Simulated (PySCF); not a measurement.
**³³S chemical shifts**

All values are calculated (PySCF): geometry: GFN2-xTB, shieldings: GIAO PBE0/pcSseg-1. Isolated molecule, single conformer, fast rotation and ring inversion assumed for equivalent nuclei, non-relativistic Hamiltonian.

Shieldings were converted by a linear fit to measured shifts: ³³S (scatter 33.3 ppm rms vs sulfate, solution or neat liquid). Occasional misses reach two or three times the rms, and more in compound classes unlike the fitted ones.

Q: Give the ³³S shifts of `NC[C@@H]1CC[S@](=O)C1`, `COC[C@@](C)(F)S(=O)(=O)Cl`.

A: 
```tsv
compound	environment	δ (ppm)
NC[C@@H]1CC[S@](=O)C1	sulfoxide sulfur	34
COC[C@@](C)(F)S(=O)(=O)Cl	sulfonyl sulfur	27
```

Q: Order these by ³³S shift, lowest first.
A. CCO[Si@H](O)[SiH2][SiH2]S
B. CS(=O)(=O)C([SiH3])([SiH3])[SiH3]
C. CN(C)C(=O)CCS
D. COCC(=S)N(C)C
E. CSc1cpc(C)pc1C=O

A: A (-558 ppm, sulfur bonded to Si, H), C (-397 ppm, thiol sulfur), E (-202 ppm, sulfide sulfur), B (-19 ppm, sulfone sulfur), D (27 ppm, thione sulfur).

Run times: 7 timed runs behind this (PBE0/pcSseg-1 NMR shielding; inputs of 18 to 20 atoms) took 33 to 82 s of wall time each (median 57 s), on one thread of various Arm Neoverse processors (where recorded). Some hosts were shared with other jobs, which can slow a run.
